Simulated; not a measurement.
Program: an electronic-structure code. Geometries: PBE0-D4/def2-TZVP. ΔE: electronic, gas phase. CCSD(T)/CBS adds triple-zeta CCSD(T) − MP2 to the extrapolated MP2 energy (def2 sets, frozen cores). This one scheme is used for every species. Functionals use def2-TZVPP. B3LYP here is the variant with VWN-RPA as its local correlation; programs differ in this. Each species was taken in one conformer, which may not be the lowest.

`O[SiH2]C[SiH](O)F` + CH₃SH → `CS[SiH](O)F` + `C[SiH2]O`  (ligand exchange at the Si–C bond)

`O[SiH2]C[SiH](O)F`:

Cartesian coordinates in Å:
```
O 0.143 -1.760 -0.637
Si -1.060 -1.015 0.243
C -0.276 0.516 0.943
Si 0.808 1.435 -0.259
O 1.950 0.456 -0.876
F -0.158 1.990 -1.409
H -0.070 -2.578 -1.088
H -1.542 -1.938 1.307
H -2.209 -0.682 -0.640
H 0.336 0.237 1.808
H -1.067 1.183 1.304
H 1.492 2.607 0.322
H 1.652 -0.452 -1.019
```

CH₃SH:

Cartesian coordinates in Å:
```
C -0.434 -0.213 -0.090
S 0.696 1.181 0.125
H -0.134 -0.845 -0.925
H -1.409 0.219 -0.314
H -0.517 -0.804 0.821
H 1.798 0.462 0.384
```

`CS[SiH](O)F`:

```xyz
10

C    -0.224    0.711   -1.662
S     0.434   -0.792   -0.875
Si    0.271   -0.230    1.153
O     0.481   -1.545    2.086
F    -1.170    0.425    1.368
H    -0.218    0.524   -2.735
H     0.408    1.573   -1.452
H    -1.244    0.904   -1.336
H     1.247    0.779    1.599
H     0.014   -2.349    1.852
```

`C[SiH2]O`:

Z-matrix (Å, degrees):
```
C
Si 1 1.863
H 1 1.093 2 111.0
H 1 1.094 2 110.2 3 119.8
H 1 1.093 2 111.5 3 -120.7
O 2 1.652 1 112.6 3 57.7
H 2 1.492 1 108.9 3 -179.5
H 2 1.483 1 110.6 3 -59.4
H 6 0.957 2 117.7 1 68.6
```

```json
{"level": "B3LYP-D4", "ΔE (eV)": "-0.37"}
{"level": "B2PLYP", "ΔE (eV)": "-0.39"}
{"level": "r2SCAN", "ΔE (eV)": "-0.41"}
{"level": "HF/def2-TZVPP", "ΔE (eV)": "-0.42"}
{"level": "MP2/def2-TZVPP", "ΔE (eV)": "-0.36"}
{"level": "CCSD(T)/def2-TZVPP", "ΔE (eV)": "-0.33"}
{"level": "HF/def2-QZVPP", "ΔE (eV)": "-0.42"}
{"level": "HF/CBS(def2)", "ΔE (eV)": "-0.42"}
```

What does CCSD(T)/CBS give? (An estimate is asked.)

The program gave: -0.36 eV. The listed levels differ from it by -0.01, -0.03, -0.05, -0.06, 0.00, 0.03, -0.06, -0.06 eV.

Largest T1 diagnostic among the species: 0.011.

In def2-TZVPP, CCSD(T) changes the Hartree–Fock value by +0.09 eV (the triples alone add −0.00 eV) and MP2 changes it by +0.05 eV. The D4 term adds +0.04 eV with B3LYP and +0.02 eV with PBE0; it sums over pairs of atoms, weighted by their polarisabilities, and B3LYP, whose exchange is more repulsive, gets the larger term.

CCSD(T)/CBS has its own doubt, a few kJ/mol and more with outer-core shells, so smaller differences from it don't rank the levels.

Wall times of runs on species here (6 to 13 atoms): PBE0-D4/def2-TZVPP single point (4 runs), 0.35 to 4.8 s each on 2 to 4 threads, plus one NVIDIA H100 GPU for one of the runs; MP2/def2-QZVPP single point (2 runs), 6 to 18 s each on 2 to 4 threads, plus one NVIDIA H100 GPU for one of the runs; PBE0-D4/def2-TZVP relaxation (4 runs), 2.7 to 39 s each on 2 to 4 threads, plus one NVIDIA H100 GPU for one of the runs; PBE0-D4/def2-TZVP vibrational analysis (2 runs), 7.5 s to 2.1 min each on 2 to 4 threads. They ran on various AMD EPYC, Arm Neoverse and Intel Xeon processors (where recorded). Some hosts and some GPUs were shared with other jobs. The program was a development build.
